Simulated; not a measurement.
`[GeH3][SiH]1CO1` + `N[SiH2]SS` → `SS[SiH]1CO1` + `N[SiH2][GeH3]`  (redistribution)

Program: an electronic-structure code. Geometries: PBE0-D4/def2-TZVP. ΔE: electronic, gas phase. CBS: MP2 limit from def2 TZ/QZ plus the TZ coupled-cluster correction, frozen cores. Functionals use def2-TZVPP. For Ge outer-core shells are correlated without core-valence functions, which leaves a few kJ/mol of doubt a bond. Scalar relativity is left out up to krypton. Each species was taken in one conformer, which may not be the lowest.

**Question.** Is it downhill or uphill in electronic energy at CCSD(T)/CBS, and by how much? (Estimate.)

**Answer.** Computed: Uphill: ΔE = +10.7 kJ/mol.

**Question.** What do these levels give: r2SCAN-D4, PBE, r2SCAN, PBE0, MP2/def2-QZVPP, CCSD/CBS(def2)? (An estimate is asked.)

**Answer.** The calculation gave: r2SCAN-D4 10.6, PBE 12.3, r2SCAN 10.8, PBE0 11.6, MP2/def2-QZVPP 10.8, CCSD/CBS(def2) 10.6 kJ/mol.

Largest T1 diagnostic among the species: 0.014.

Wall-clock times of runs on species here: PBE0-D4/def2-TZVP vibrational analysis (3 runs), 2.5 to 2.8 min each. They ran on 2 to 4 threads of Arm Neoverse V1 or Arm Neoverse V2 (where recorded). Some shared hosts; development build.
